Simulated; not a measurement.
Results of a calculation; reference values are marked as such.
Th XL, configuration [Kr] 4d10 4f5 (the NIST ground configuration). Code: a radial shooting solver on a logarithmic mesh with Libxc functionals. Model: Dirac Kohn-Sham, PBE, spin-unpolarised, spherical densities, finite nucleus; open shells fill j = l - 1/2 first; Fermi nuclear charge, rms radius 5.7848 fm.

Unscreened Slater integrals over Kohn-Sham orbitals (eV). Large and small components are both included. Empty in this configuration: 4f7/2.

\begin{tabular}{lr}
integral & value \\ \hline
F0(4f5/2,4f5/2) & 77.290 \\
F2(4f5/2,4f5/2) & 41.081 \\
F4(4f5/2,4f5/2) & 26.848 \\
F0(4f5/2,4d5/2) & 73.245 \\
F2(4f5/2,4d5/2) & 36.322 \\
F4(4f5/2,4d5/2) & 23.522 \\
G1(4f5/2,4d5/2) & 36.884 \\
G3(4f5/2,4d5/2) & 25.449 \\
G5(4f5/2,4d5/2) & 18.698 \\
F0(4f5/2,4d3/2) & 74.250 \\
F2(4f5/2,4d3/2) & 37.024 \\
G1(4f5/2,4d3/2) & 38.646 \\
G3(4f5/2,4d3/2) & 26.470 \\
F0(4f5/2,4p3/2) & 73.051 \\
F2(4f5/2,4p3/2) & 36.510 \\
G2(4f5/2,4p3/2) & 28.382 \\
G4(4f5/2,4p3/2) & 20.899 \\
F0(4f5/2,4f7/2) & 76.848 \\
F2(4f5/2,4f7/2) & 40.910 \\
F4(4f5/2,4f7/2) & 26.752 \\
G2(4f5/2,4f7/2) & 40.497 \\
G4(4f5/2,4f7/2) & 26.494 \\
G6(4f5/2,4f7/2) & 19.407 \\
F0(4d5/2,4d5/2) & 70.988 \\
F2(4d5/2,4d5/2) & 36.169 \\
F4(4d5/2,4d5/2) & 24.575 \\
F0(4d5/2,4d3/2) & 71.854 \\
F2(4d5/2,4d3/2) & 36.507 \\
G2(4d5/2,4d3/2) & 36.236 \\
G4(4d5/2,4d3/2) & 24.630 \\
F0(4d5/2,4p3/2) & 70.776 \\
F2(4d5/2,4p3/2) & 36.207 \\
G1(4d5/2,4p3/2) & 44.830 \\
G3(4d5/2,4p3/2) & 28.724 \\
F0(4d5/2,4f7/2) & 72.880 \\
F2(4d5/2,4f7/2) & 36.334 \\
F4(4d5/2,4f7/2) & 23.593 \\
G1(4d5/2,4f7/2) & 37.278 \\
G3(4d5/2,4f7/2) & 25.711 \\
G5(4d5/2,4f7/2) & 18.888 \\
F0(4d3/2,4d3/2) & 72.767 \\
F2(4d3/2,4d3/2) & 36.928 \\
F0(4d3/2,4p3/2) & 71.619 \\
F2(4d3/2,4p3/2) & 36.475 \\
G1(4d3/2,4p3/2) & 44.498 \\
G3(4d3/2,4p3/2) & 28.614 \\
F0(4d3/2,4f7/2) & 73.868 \\
F2(4d3/2,4f7/2) & 37.016 \\
G3(4d3/2,4f7/2) & 26.442 \\
G5(4d3/2,4f7/2) & 19.363 \\
F0(4p3/2,4p3/2) & 70.760 \\
F2(4p3/2,4p3/2) & 36.764 \\
F0(4p3/2,4f7/2) & 72.697 \\
F2(4p3/2,4f7/2) & 36.537 \\
G2(4p3/2,4f7/2) & 28.664 \\
G4(4p3/2,4f7/2) & 21.090 \\
F0(4f7/2,4f7/2) & 76.417 \\
F2(4f7/2,4f7/2) & 40.753 \\
F4(4f7/2,4f7/2) & 26.667 \\
F6(4f7/2,4f7/2) & 19.535 \\
\end{tabular}

Time and hardware: the calculation behind this took 0.1 s of wall time on one thread (processor not recorded).
